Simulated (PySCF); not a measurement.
## UHF on Po (polonium, neutral)

Configuration: [Xe] 4f14 5d10 6s2 6p4, high-spin 3P determinant. All numbers are calculated (PySCF 2.14, the spin-free X2C one-electron Hamiltonian (Gaussian nucleus), in aug-cc-pwCVTZ-DK3 with one added diffuse shell each of s, d, f type (12s10p9d6f1g, 138 functions)).

| Quantity | Value |
| --- | --- |
| Total energy | -22189.267778 hartree |
| One-electron energy | -30319.3888 hartree |
| Hartree (Coulomb) energy | 8537.0069 hartree |
| Exchange energy | -406.8859 hartree |
| ⟨S²⟩ | 2.0118 |
| ⟨L²⟩ | 2.046 |
| Sum of ⟨r⟩ | 50.96 bohr |
| Sum of ⟨r²⟩ | 76.24 bohr² |
| Traceless quadrupole moment −½Σ⟨3z² − r²⟩ along its main axis | -3.51 e·bohr² |
| Langevin diamagnetic susceptibility | -60.4 ×10⁻⁶ cm³/mol |

```
shell  electrons  mean orbital energy (eV)  spread (eV)  rms radius, mean of both spins (bohr)
 1s α          1                  -93587.8            0                                 0.0175
 1s β          1                  -93587.7            0                                 0.0175
 2s α          1                  -17053.0            0                                 0.0706
 2s β          1                  -17053.0            0                                 0.0706
 2p α          3                  -14629.3        0.044                                 0.0654
 2p β          3                  -14629.3        0.016                                 0.0654
 3s α          1                   -4214.2            0                                  0.180
 3s β          1                   -4214.1            0                                  0.180
 3p α          3                   -3510.3        0.109                                  0.183
 3p β          3                   -3510.2        0.011                                  0.183
 3d α          5                   -2773.4        0.090                                  0.168
 3d β          5                   -2773.4        0.063                                  0.168
 4s α          1                   -1020.9            0                                  0.393
 4s β          1                   -1020.8            0                                  0.393
 4p α          3                   -785.33        0.206                                  0.419
 4p β          3                   -785.21        0.035                                  0.419
 4d α          5                   -505.72        0.193                                  0.444
 4d β          5                   -505.67        0.138                                  0.444
 4f α          7                   -201.02        0.213                                  0.466
 4f β          7                   -200.98        0.167                                  0.466
 5s α          1                   -197.14            0                                  0.866
 5s β          1                   -196.86            0                                  0.866
 5p α          3                   -127.14        0.432                                  0.980
 5p β          3                   -126.88        0.020                                  0.980
 5d α          5                   -42.769        0.547                                   1.25
 5d β          5                   -42.466        0.250                                   1.25
 6s α          1                   -23.993            0                                   2.26
 6s β          1                   -19.939            0                                   2.26
 6p α          3                    -9.811        1.350                                   3.00
 6p β          1                    -7.990            0                                   3.00
```

Spin-orbit coupling is strong in this species (close to jj coupling), so the high-spin LS determinant is a model state, not a physical level.

Densities and radii are taken from the X2C orbitals without a picture-change correction, which distorts them close to the nucleus.

Spin-orbit constants ζ (cm⁻¹) from the X2C one-electron operator on these orbitals: bare nucleus, nucleus screened by l(l+1)(2l+1)/3 electrons, and screened by the Breit-Pauli mean field of the electrons.

```json
{"shell": "2p", "bare": "12110000", "screened nucleus": "11820000", "mean field": "n/a"}
{"shell": "3p", "bare": "2751000", "screened nucleus": "2686000", "mean field": "n/a"}
{"shell": "3d", "bare": "420100", "screened nucleus": "370100", "mean field": "n/a"}
{"shell": "4p", "bare": "678900", "screened nucleus": "662800", "mean field": "n/a"}
{"shell": "4d", "bare": "93260", "screened nucleus": "82150", "mean field": "n/a"}
{"shell": "4f", "bare": "20250", "screened nucleus": "13500", "mean field": "n/a"}
{"shell": "5p", "bare": "127000", "screened nucleus": "124000", "mean field": "n/a"}
{"shell": "5d", "bare": "12110", "screened nucleus": "10670", "mean field": "n/a"}
{"shell": "6p", "bare": "11330", "screened nucleus": "11060", "mean field": "n/a"}
```

To first order the Landé constant is A = -5531 cm⁻¹, so the lowest level has J = 2 and lies 0.686 eV below the centre of the term. This holds in LS coupling only, and this species is close to jj coupling.
